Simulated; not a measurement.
Consider the hydrogenolysis of the Si–N bond: `N[SiH]1N=C1Cl` + H₂ → `ClC1=N[SiH2]1` + NH₃.

Computed with an electronic-structure code on PBE0-D4/def2-TZVP structures; ΔE is electronic, products minus reactants. CCSD(T)/CBS is the MP2 limit (def2-TZVPP, def2-QZVPP) plus CCSD(T) − MP2 in def2-TZVPP, frozen cores. This one scheme is used for every species. Functionals use def2-TZVPP. Each species was taken in one conformer, which may not be the lowest.

Is it downhill or uphill in electronic energy at CCSD(T)/CBS, and by how much? (Best estimate.)

The program gave: Uphill: ΔE = +0.55 eV.

What do these levels give: r2SCANh, RPA@PBE/def2-TZVPP, HF/def2-SVP, MP2/def2-SVP, MP2/def2-QZVPP, HF/CBS(def2)? (Estimate.)

The program gave: r2SCANh 0.57, RPA@PBE/def2-TZVPP 0.45, HF/def2-SVP 0.36, MP2/def2-SVP 0.44, MP2/def2-QZVPP 0.61, HF/CBS(def2) 0.49 eV.

Largest T1 diagnostic among the species: 0.015.

From BLYP to BHLYP (50 % exact exchange), in def2-TZVPP and without D4, ΔE moves by +0.06 eV. The D4 term adds +0.08 eV with B3LYP and +0.04 eV with PBE0; it sums over pairs of atoms, weighted by their polarisabilities, and B3LYP, whose exchange is more repulsive, gets the larger term. At CCSD(T), def2-SVP lies −0.20 eV from the extrapolated value and def2-TZVPP −0.04 eV.

B3LYP here is the variant with VWN-RPA as its local correlation; programs differ in this.

Wall times of runs on species here (2 to 8 atoms): CCSD(T)/def2-SVP single point (4 runs), 0.1 to 4.3 s each; PBE0-D4/def2-TZVP vibrational analysis (4 runs), 0.15 s to 2.5 min each. They ran on 2 threads of various AMD EPYC and Arm Neoverse processors (where recorded). Some hosts were shared, so the times are rough. The program was a development build.
